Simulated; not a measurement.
Results of a calculation; reference values are marked as such.
All-electron atom: the tellurium ion Te+ in [Kr] 4d10 5s2 5p3.

Code: a radial shooting solver on a logarithmic mesh with Libxc functionals. Model: scalar-relativistic Kohn-Sham, PBE, spin-polarised, spherical densities, point nucleus; open shells are filled with parallel spins first (spin-orbit coupling, left out, can overturn this in heavy ions).

Energy parts (eV):
| part | energy |
|---|---|
| total | -184879.249 |
| kinetic | 193712.805 |
| electron-nucleus | -446790.798 |
| Hartree | 72969.651 |
| exchange-correlation | -4770.907 |

Orbitals (lengths in bohr, moments of r in powers of bohr; r(max) is where P^2 peaks; r(90%) holds 90 % of the orbital's charge):
1s up: occ. 1; eigenvalue (eV) -31638.26; r(90%) 0.0500; <r> 0.02781; r(max) 0.01794
1s down: occ. 1; eigenvalue (eV) -31638.17; r(90%) 0.0500; <r> 0.02781; r(max) 0.01794
2s up: occ. 1; eigenvalue (eV) -4859.228; r(90%) 0.185; <r> 0.1198; r(max) 0.1013
2s down: occ. 1; eigenvalue (eV) -4859.193; r(90%) 0.185; <r> 0.1198; r(max) 0.1013
2p up: occ. 3; eigenvalue (eV) -4362.900; r(90%) 0.170; <r> 0.1048; r(max) 0.08123
2p down: occ. 3; eigenvalue (eV) -4362.831; r(90%) 0.170; <r> 0.1048; r(max) 0.08123
3s up: occ. 1; eigenvalue (eV) -974.1318; r(90%) 0.473; <r> 0.3221; r(max) 0.2926
3s down: occ. 1; eigenvalue (eV) -974.0574; r(90%) 0.473; <r> 0.3221; r(max) 0.2926
3p up: occ. 3; eigenvalue (eV) -812.8115; r(90%) 0.481; <r> 0.3202; r(max) 0.2863
3p down: occ. 3; eigenvalue (eV) -812.7261; r(90%) 0.481; <r> 0.3202; r(max) 0.2863
3d up: occ. 5; eigenvalue (eV) -568.9492; r(90%) 0.467; <r> 0.2968; r(max) 0.2379
3d down: occ. 5; eigenvalue (eV) -568.8687; r(90%) 0.466; <r> 0.2968; r(max) 0.2379
4s up: occ. 1; eigenvalue (eV) -173.3119; r(90%) 1.10; <r> 0.7646; r(max) 0.7010
4s down: occ. 1; eigenvalue (eV) -173.1287; r(90%) 1.10; <r> 0.7645; r(max) 0.7011
4p up: occ. 3; eigenvalue (eV) -123.3342; r(90%) 1.20; <r> 0.8213; r(max) 0.7379
4p down: occ. 3; eigenvalue (eV) -123.1407; r(90%) 1.20; <r> 0.8206; r(max) 0.7381
4d up: occ. 5; eigenvalue (eV) -50.6277; r(90%) 1.50; <r> 0.9737; r(max) 0.8109
4d down: occ. 5; eigenvalue (eV) -50.2785; r(90%) 1.48; <r> 0.9670; r(max) 0.8106
5s up: occ. 1; eigenvalue (eV) -24.2552; r(90%) 2.96; <r> 2.036; r(max) 1.789
5s down: occ. 1; eigenvalue (eV) -22.0663; r(90%) 2.96; <r> 2.023; r(max) 1.761
5p up: occ. 3; eigenvalue (eV) -14.5313; r(90%) 3.63; <r> 2.462; r(max) 2.111
5p down: occ. 0; eigenvalue (eV) -12.2304; r(90%) 3.73; <r> 2.499; r(max) 2.094
6s up: occ. 0; eigenvalue (eV) -5.1975; r(90%) 7.49; <r> 5.223; r(max) 4.753

The highest occupied level is 5p up at -14.531 eV. The density falls to 0.001 e/bohr^3 at r = 4.22 bohr. Summed over all electrons, <r^2> = 49.08 bohr^2, which gives a Langevin (diamagnetic) susceptibility term of -38.9 x 10^-6 cm^3/mol.

Cost: the run behind this took 0.2 s (wall time) on one thread (processor not recorded).
